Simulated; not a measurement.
Results of a calculation; reference values are marked as such.
Species: Md4+. Configuration: [Hg] 5f12 6p5 (not the ground configuration).

Level of theory: scalar-relativistic Kohn-Sham, OLYP, spin-polarised, spherical densities, point nucleus; open shells are filled with parallel spins first (spin-orbit coupling, left out, can overturn this in heavy ions) (a radial shooting solver on a logarithmic mesh with Libxc functionals).

Energy parts (eV):
part                       energy
total                  -970389.41
kinetic                1200033.23
electron-nucleus      -2506763.89
Hartree                 351891.35
exchange-correlation    -15550.10

Orbitals (lengths in bohr, moments of r in powers of bohr):
orbital  occ.  eigenvalue (eV)      <r>
1s up       1        -146723.2  0.01177
1s down     1        -146723.1  0.01177
2s up       1        -28515.82  0.04938
2s down     1        -28515.77  0.04938
2p up       3        -22751.72  0.04751
2p down     3        -22751.66  0.04751
3s up       1        -7441.614   0.1278
3s down     1        -7441.258   0.1278
3p up       3        -5877.244   0.1346
3p down     3        -5876.861   0.1346
3d up       5        -4728.573   0.1231
3d down     5        -4728.260   0.1231
4s up       1        -2027.654   0.2743
4s down     1        -2027.384   0.2743
4p up       3        -1519.429   0.3002
4p down     3        -1519.182   0.3002
4d up       5        -1081.613   0.3100
4d down     5        -1081.336   0.3100
4f up       7        -641.4623   0.2992
4f down     7        -641.0771   0.2992
5s up       1        -503.1768   0.5548
5s down     1        -502.1000   0.5545
5p up       3        -339.8011   0.6316
5p down     3        -338.5171   0.6311
5d up       5        -189.0285   0.7277
5d down     5        -187.5509   0.7268
5f up       7         -51.5657    1.009
5f down     5         -49.8370    1.010
6s up       1        -107.7285    1.201
6s down     1        -105.8163    1.203
6p up       3         -68.4396    1.486
6p down     2         -66.6928    1.495

The highest occupied level is 5f down at -49.837 eV. Spin moment in Bohr magnetons: 3. The density falls to 0.001 e/bohr^3 at r = 3.14 bohr. Summed over all electrons, <r^2> = 43.36 bohr^2, which gives a Langevin (diamagnetic) susceptibility term of -34.3 x 10^-6 cm^3/mol.

Timing: the calculation behind this took 0.38 s (wall time) on one thread (processor not recorded).
